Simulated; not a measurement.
The aim was a calculation of CBrF$_{2}$, charge +1, singlet, at a GFN2-xTB geometry (a state made from the parent by changing its charge) with SVWN5/3-21G.

The input:
Input:
```yaml
crystal:
  periodic: [false, false, false]
  atoms:
    - {symbol: F, position_ang: [-1.55699791, -1.01206517, 0.07374414]}
    - {symbol: C, position_ang: [-0.85015423, 0.02709998, 0.00640006]}
    - {symbol: F, position_ang: [-1.49079797, 1.10534875, -0.09839782]}
    - {symbol: Br, position_ang: [0.92945966, -0.02863292, 0.00524237]}
basis:
  gaussian:
    orbitals: 3-21G.json
hamiltonian:
  xc: {name: SVWN5}
total_charge: 1
scf:
  occupations: {method: fixed}
```
The basis file holds 3-21G in the JSON format of the Basis Set Exchange.

The log (banner, timings and long lists left out):

```
Error: invalid value for `basis.gaussian`: such a run doesn't read scf.occupations; remove what it names
```

### Question
What went wrong, and how is it mended?

### Answer
A plane-wave key was typed in a Gaussian-basis run. The program stops before any SCF cycle: `Error: invalid value for 'basis.gaussian': such a run doesn't read scf.occupations; remove what it names`. Mend: drop it.
```diff
 total_charge: 1
-scf:
-  occupations: {method: fixed}
```
The mended run converges to -2792.75438 Eh.
